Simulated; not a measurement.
Ideal-gas functions of `C[S][SnH]([Cl])[Cl]` at 600 K and 1 bar, from a frequency run at PBE0-D4/def2-TZVP.

Molar mass 237.73 g/mol, point group Cs (symmetry number 1), electronic degeneracy 1, moments of inertia 344.27, 417.432, 549.674 u Å². Harmonic wavenumbers (cm⁻¹, unscaled): 40, 93, 110, 116, 146, 200, 365, 373, 385, 542, 556, 717, 978, 986, 1350, 1465, 1476, 1986, 3069, 3165, 3169.

Use S(trans) = R[1.5 ln M + 2.5 ln T − 1.1517]; rotational temperatures θ = 24.2544 K / I; S(rot) = R[ln(√π/σ · √(T³/θAθBθC)) + 1.5]; for each mode x = 1.438777 ν̃/T, S = R[x/(eˣ − 1) − ln(1 − e⁻ˣ)] and H = RT x/(eˣ − 1); 1 cm⁻¹ = 0.0119627 kJ/mol; R = 8.31446 J/(mol·K).

Problem. By hand: the entropy, in J/(mol·K).

Solution. Translation 191.6. Rotation: θ = 0.0705, 0.0581, 0.0441 K, giving 132.8. Vibration, mode by mode: 27.81, 20.81, 19.42, 18.98, 17.08, 14.50, 9.68, 9.51, 9.27, 6.70, 6.51, 4.76, 2.90, 2.86, 1.43, 1.15, 1.12, 0.41, 0.04, 0.04, 0.04, in all 175.0. Electronic 0.0. Sum 499.4 J/(mol·K).

Problem. By hand: H − E and G − E in kJ/mol, counted from the electronic energy.

Solution. Zero-point energy ½ × 21287 × 0.0119627 = 127.3; thermal vibration 46.3; translation, rotation and pV give 4 RT = 20.0. H − E = 193.6 kJ/mol, and G − E = 193.6 − 600 × 499.4/1000 = -106.0 kJ/mol.

Vibration gives 35 % of the entropy, 104.1 J/(mol·K) of it from the modes under 150 cm⁻¹: soft modes count most, and the harmonic formula is weakest for them. The sum counts one conformer and one mirror image; others add a mixing term.

Wall-clock times of runs on this molecule (9 atoms): PBE0-D4/def2-TZVP relaxation, 51 s; PBE0-D4/def2-TZVP vibrational analysis, 4 min. They ran on 4 threads (processor not recorded). The program was a development build.
